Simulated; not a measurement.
All-electron atom: the berkelium ion Bk3.375+ in [Hg] 5f8 6p5.625 (fractional occupations, a model configuration). Calculated with a radial shooting solver on a logarithmic mesh with Libxc functionals: Dirac Kohn-Sham, BLYP, spin-unpolarised, spherical densities, finite nucleus; open shells are shared between the two j in proportion to 2j + 1; Fermi nuclear charge, rms radius 5.82 fm (estimated from 0.836 A^(1/3) + 0.57 fm).

Normalised radial functions P(r) = r R(r) (large component), r in bohr:

r           5d3/2    6s1/2
0.001085   0.0001   0.0851
0.001684   0.0003   0.1076
0.002594   0.0008   0.1292
0.004028   0.0022   0.1431
0.006254   0.0061   0.1348
0.00971    0.0169   0.0843
0.01508    0.0457  -0.0224
0.02341    0.1161  -0.1580
0.03635    0.2593  -0.2075
0.05644    0.4597  -0.0216
0.08763    0.5187   0.2729
0.1361     0.0752   0.1181
0.2113    -0.6627  -0.3892
0.328     -0.4380  -0.0004
0.5094     0.8713   0.5891
0.7909     1.2814  -0.3485
1.228      0.5543  -1.0618
1.907      0.0825  -0.5379
2.961      0.0032  -0.0811
4.597      0.0000  -0.0026

5d3/2: eigenvalue -161.97 eV, 2 radial nodes at r = 0.142, 0.385 bohr, <r> = 0.773 bohr, 90 % of the charge inside 1.12 bohr. 6s1/2: eigenvalue -86.652 eV, 5 radial nodes at r = 0.0140, 0.0582, 0.150, 0.328, 0.703 bohr, <r> = 1.31 bohr, 90 % of the charge inside 1.86 bohr.

The calculation behind this needed 0.18 s of wall time on one thread (processor not recorded).
